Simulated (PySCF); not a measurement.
AlH5S, neutral, multiplicity 1. Atoms are numbered in the order given.

```xyz
7

Al    -1.3372    -0.0082     0.0000
H     -1.5245     0.7778     1.3755
H     -1.5245     0.7778    -1.3755
H     -1.5087    -1.5956     0.0000
S      1.1941     0.1081     0.0000
H      1.4177    -0.7913     0.9735
H      1.4177    -0.7913    -0.9735
```

The structure is a stationary point at PBE0-D3(BJ)/def2-TZVP.

All values below come from C-PCM-B3LYP/def2-SVP run with PySCF.

The values are the electrostatic part of the solvation free energy, E(continuum) − E(gas) at the gas-phase geometry, in a cavity of scaled van der Waals radii (PySCF's table); cavitation and dispersion terms are not included. A continuum can't describe solvent molecules that bind to the metal. In vacuum the orbital gap is 7.12 eV. The dipole moment in vacuum is 4.00 D.

Estimate the values in water (ε = 78.36), N,N-dimethylformamide (ε = 37.22), tetrahydrofuran (ε = 7.43). (An estimate is asked for; the answer gives what the named calculation found.)


```json
[
 {"solvent": "water", "ε": "78.36", "ΔG(elec) (kcal/mol)": "-9.2", "dipole (D)": "4.94", "gap (eV)": "7.93"},
 {"solvent": "N,N-dimethylformamide", "ε": "37.22", "ΔG(elec) (kcal/mol)": "-9.0", "dipole (D)": "4.92", "gap (eV)": "7.92"},
 {"solvent": "tetrahydrofuran", "ε": "7.43", "ΔG(elec) (kcal/mol)": "-7.9", "dipole (D)": "4.80", "gap (eV)": "7.86"}
]
```
